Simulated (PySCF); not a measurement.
Geometry:
| atom | x (Å) | y (Å) | z (Å) |
| --- | --- | --- | --- |
| Ga1 | 0.557 | 0.803 | -1.838 |
| Te2 | 0.642 | 0.769 | 0.867 |
| C3 | 1.036 | -1.332 | 1.012 |
| C4 | -1.493 | 0.595 | 0.951 |
| H5 | 0.452 | -1.830 | 0.227 |
| H6 | 0.762 | -1.683 | 2.015 |
| H7 | 2.110 | -1.475 | 0.836 |
| H8 | -1.783 | -0.215 | 0.269 |
| H9 | -1.808 | 0.399 | 1.983 |
| H10 | -1.895 | 1.549 | 0.587 |
| Cl11 | 2.603 | 0.771 | -2.517 |
| Cl12 | -0.578 | 2.622 | -2.158 |
| Cl13 | -0.574 | -1.025 | -2.212 |

Geometry: PBE0-D3(BJ)/def2-SVP; GIAO shifts from PySCF 2.14.0 with density-fitted response routines, gas phase, scalar relativity only through the core potential, averaged over equivalent atoms.

At B3LYP/pcSseg-1 (pcSseg-2 on Ga, def2-TZVP on Te) (249 basis functions, 69 s wall time on 1 thread of an Intel Xeon Platinum 8259CL, shared host):
| atoms | δ (ppm) |
| --- | --- |
| Ga1 | 375.7 |
| C3/C4 | 11.3 |
| H5/H6/H7/H8/H9/H10 | 1.96 |
| Cl11/Cl12/Cl13 | 46.5 |

Shifts are taken against calculated references (same method and geometry level): [Ga(H2O)6]3+ for 71Ga (σ = 1798.95 ppm); 13C (σ = 179.24 ppm), 1H (σ = 31.38 ppm) against TMS; 35Cl (σ = 930.46 ppm) vs HCl.

**Question.** What do these become at PBE/pcSseg-1 (pcSseg-2 on Ga, def2-TZVP on Te)?

**Answer.** 
```csv
atoms,"δ at PBE/pcSseg-1 (pcSseg-2 on Ga, def2-TZVP on Te)",change
Ga1,365.5,-10.2
C3/C4,12.2,+0.9
H5/H6/H7/H8/H9/H10,1.97,+0.01
Cl11/Cl12/Cl13,80.0,+33.5
```

References, each an isolated molecule treated in the same way: [Ga(H2O)6]3+ for 71Ga (σref 1747.17); 13C (σref 180.03) and 1H (σref 31.20) against TMS; HCl for 35Cl (σref 933.68).

The largest change is at Cl11/Cl12/Cl13 (chlorine bonded to Ga). Cost: 249 basis functions, 100 s wall time on 1 thread of an Intel Xeon Platinum 8259CL, shared host.

Te is described by an effective core potential, so it has no shielding of its own here; spin–orbit effects on the atoms bonded to it, which can be large, are absent, and the values of these neighbours are rough. Relativistic effects, spin–orbit coupling among them, are left out; they matter for Ga and for the light atoms bonded to it. The averaged Cl atoms aren't alike in the static structure (σ from 871 to 908 ppm); the average presumes fast exchange among these sites.
